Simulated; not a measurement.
Reaction (formal exchange of groups at a B–N bond): `BN=CO` + CH₃OH → `BCO` + `N=CO`

Program: an electronic-structure code. Geometries: PBE0-D4/def2-TZVP. ΔE: electronic, gas phase. CBS: MP2 limit from def2 TZ/QZ plus the TZ coupled-cluster correction, frozen cores. This one scheme is used for every species. Functionals use def2-TZVPP. HSE06 is defined as in plane-wave codes. Each species was taken in one conformer, which may not be the lowest. Close contacts that the SMILES don't draw, and that count in the energies: O···B 1.68 Å in `BCO`.

| level | ΔE (kJ/mol) |
| --- | --- |
| PBE-D4 | 106.9 |
| HSE06 | 107.3 |

What does CCSD(T)/CBS give? (Estimate.)

Computed: +102.5 kJ/mol. The listed levels differ from it by 4.4, 4.8 kJ/mol.

Largest T1 diagnostic among the species: 0.015.

Leaving LDA and LC-ωPBE aside and taking each functional with its dispersion term where it has one, the values, not all of them listed here, spread over 19.3 kJ/mol, from ωB97M-V to BLYP-D4. LDA lies −4.0 kJ/mol from PBE without D4. At CCSD(T), def2-SVP lies +7.2 kJ/mol from the extrapolated value and def2-TZVPP −2.9 kJ/mol. In def2-TZVPP, CCSD(T) changes the Hartree–Fock value by −26.6 kJ/mol (the triples alone add −3.2 kJ/mol) and MP2 changes it by −26.5 kJ/mol.

CCSD(T)/CBS has its own doubt, a few kJ/mol and more with outer-core shells, so smaller differences from it don't rank the levels.

Wall-clock times of runs on species here (6 to 8 atoms): CCSD(T)/def2-SVP single point (4 runs), 0.55 to 3.4 s each; PBE-D4/def2-TZVPP single point (4 runs), 0.9 to 3.1 s each; wB97M-V/def2-TZVPP single point (4 runs), 3.4 to 14 s each; PBE0-D4/def2-TZVP vibrational analysis (4 runs), 23 s to 2 min each. They ran on 2 threads of Arm Neoverse N1 or Arm Neoverse V2 (where recorded). Some hosts were shared, and the program was a development build.
